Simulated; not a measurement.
Reaction (ligand exchange at a Zn–O bond): `CC1=CC(C)=[O+][Zn-]([OH])[O]1` + HCl → `CC1=CC(C)=[O+][Zn-]([Cl])[O]1` + H₂O

Computed with an electronic-structure code on PBE0-D4/def2-TZVP structures; ΔE is electronic, products minus reactants. CBS: MP2 limit from def2 TZ/QZ plus the TZ coupled-cluster correction, frozen cores. This one scheme is used for every species. DFT in def2-TZVPP. B3LYP here is the variant with VWN-RPA as its local correlation; programs differ in this. HSE06 is defined as in plane-wave codes. Scalar relativity is left out up to krypton. Each species was taken in one conformer, which may not be the lowest.

```tsv
level	ΔE (kJ/mol)	difference from CCSD(T)/CBS
LDA (SPW92)	-96.0	11.0
PBE-D4	-98.9	8.1
revPBE-D4	-99.2	7.8
BLYP-D4	-94.1	12.9
r2SCAN-D4	-104.8	2.2
B97M-V	-104.7	2.3
PBE0-D4	-109.9	-2.9
B3LYP-D4	-103.3	3.7
r2SCANh-D4	-108.3	-1.3
HSE06-D4	-110.2	-3.2
BHLYP-D4	-114.4	-7.4
CAM-B3LYP-D4	-102.4	4.6
ωB97X-V	-105.2	1.8
ωB97M-V	-106.6	0.4
B2PLYP	-101.0	6.0
PBE-QIDH	-110.5	-3.5
PBE	-97.7	9.3
revPBE	-98.2	8.8
BLYP	-91.9	15.1
r2SCAN	-104.4	2.6
PBE0	-108.7	-1.7
B3LYP	-101.3	5.7
r2SCANh	-107.8	-0.8
r2SCAN0	-112.6	-5.6
HSE06	-109.0	-2.0
CAM-B3LYP	-101.1	5.9
LC-ωPBE	-104.0	3.0
RPA@PBE/def2-TZVPP	-91.7	15.3
HF/def2-SVP	-127.8	-20.8
MP2/def2-SVP	-102.9	4.1
CCSD/def2-SVP	-103.0	4.0
CCSD(T)/def2-SVP	-101.4	5.6
HF/def2-TZVPP	-125.4	-18.4
SCS-MP2/def2-TZVPP	-99.6	7.4
CCSD/def2-TZVPP	-103.1	3.9
CCSD(T)/def2-TZVPP	-100.7	6.3
HF/def2-QZVPP	-125.0	-18.0
SCS-MP2/def2-QZVPP	-103.1	3.9
MP2/CBS(def2)	-107.4	-0.4
CCSD/CBS(def2)	-109.4	-2.4
CCSD(T)/CBS	-107.0	0
```

Largest T1 diagnostic among the species: 0.017.

At CCSD(T), def2-SVP lies +5.6 kJ/mol from the extrapolated value and def2-TZVPP +6.3 kJ/mol. In def2-TZVPP, CCSD(T) changes the Hartree–Fock value by +24.8 kJ/mol (the triples alone add +2.5 kJ/mol) and MP2 by +24.4 kJ/mol. From PBE to PBE0 (25 % exact exchange), in def2-TZVPP and without D4, ΔE moves by −11.0 kJ/mol.

CCSD(T)/CBS has its own doubt, a few kJ/mol, so smaller differences from it don't rank the levels.

Wall times of runs on species here (2 to 17 atoms): CCSD(T)/def2-SVP single point (2 runs), 0.1 to 0.15 s each on 2 threads; PBE0-D4/def2-TZVPP single point (4 runs), 0.2 to 4.8 s each on 2 to 4 threads, plus one NVIDIA H100 GPU for 2 of the runs; BHLYP-D4/def2-TZVPP single point (4 runs), 0.25 to 7.5 s each on 2 to 4 threads, plus one NVIDIA H100 GPU for 2 of the runs; PBE0-D4/def2-TZVP relaxation (4 runs), 0.65 to 93 s each on 2 to 4 threads, plus one NVIDIA H100 GPU for 2 of the runs. The processor was AMD EPYC 7R13 (where recorded). Some hosts and some GPUs were shared with other jobs. The program was a development build.
